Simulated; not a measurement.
The numbers below are computed, except where a source is named.
Species: Os3+. Configuration: [Xe] 4f14 5d5. Code: a radial shooting solver on a logarithmic mesh with Libxc functionals. Model: scalar-relativistic Kohn-Sham, BLYP, spin-polarised, spherical densities, finite nucleus; open shells are filled with parallel spins first (spin-orbit coupling, left out, can overturn this in heavy ions); Fermi nuclear charge, rms radius 5.4126 fm.

Local quantities along the radius. ELF = 1/(1 + alpha^2) is the electron localisation function; alpha = (tau - tau_W)/tau_unif compares the Pauli kinetic energy density with that of the uniform gas (summed over spins); s = |grad rho|/(2 (3 pi^2)^(1/3) rho^(4/3)) is the reduced gradient; 4 pi r^2 rho is in e/bohr. tau is taken from the large components.

r (bohr),ELF,alpha,s,4 pi r^2 rho
0.0008907,0.999,0.02266,0.9444,7.278
0.001198,0.999,0.02409,0.8143,11.37
0.00161,0.999,0.02646,0.7190,17.48
0.002165,0.999,0.03029,0.6527,26.27
0.002934,0.999,0.03676,0.6101,38.72
0.003944,0.998,0.04748,0.5909,54.26
0.005303,0.996,0.06677,0.5925,72.14
0.00713,0.989,0.1044,0.6154,89.49
0.009585,0.967,0.1856,0.6589,101.7
0.01289,0.876,0.3761,0.7114,104.2
0.01733,0.608,0.8036,0.7202,97.83
0.0233,0.351,1.358,0.5736,92.67
0.03132,0.400,1.225,0.3376,103.2
0.04245,0.658,0.7204,0.2904,129.2
0.05707,0.736,0.5996,0.3994,140.7
0.07673,0.511,0.9773,0.4825,121.5
0.1032,0.355,1.349,0.2988,109.4
0.1387,0.630,0.7663,0.2308,127.3
0.1865,0.687,0.6750,0.4295,115.2
0.2507,0.302,1.521,0.4525,73.23
0.3371,0.495,1.010,0.1546,75.06
0.4532,0.714,0.6322,0.3356,77.01
0.6142,0.489,1.023,0.5670,43.56
0.8257,0.349,1.366,0.4988,22.83
1.11,0.615,0.7908,0.5098,15.53
1.493,0.620,0.7833,0.7937,8.181
2.007,0.388,1.256,1.294,2.881
2.698,0.130,2.583,2.433,0.6644
3.627,0.015,8.242,5.992,0.08057
4.877,0.000,52.31,20.91,0.003655

On this mesh the ELF has minima near r = 0.027, 0.10, 0.29, 0.83 bohr, which separate the shells, and maxima near 0.057 (0.74), 0.16 (0.72), 0.45 (0.71), 1.3 (0.66).

Self-consistent cycle (total energy in hartree, residual of the potential): 1: -17219.21001, 2e+01; 2: -17244.15742, 9e+00; 3: -17249.72287, 1e+00; 4: -17249.61533, 1e+00; 5: -17249.81400, 2e-01; 6: -17249.82369, 7e-02; 7: -17249.82408, 4e-02; 8: -17249.82437, 4e-03; 9: -17249.82438, 1e-04; 10: -17249.82438, 8e-05; 11: -17249.82438, 2e-05; 12: -17249.82438, 4e-05; 13: -17249.82438, 6e-08; 14: -17249.82438, 3e-08; 15: -17249.82438, 6e-09.

The run behind this took 0.4 s of wall time on one thread of Arm Neoverse N1. The host was shared with other jobs, which can slow a run.
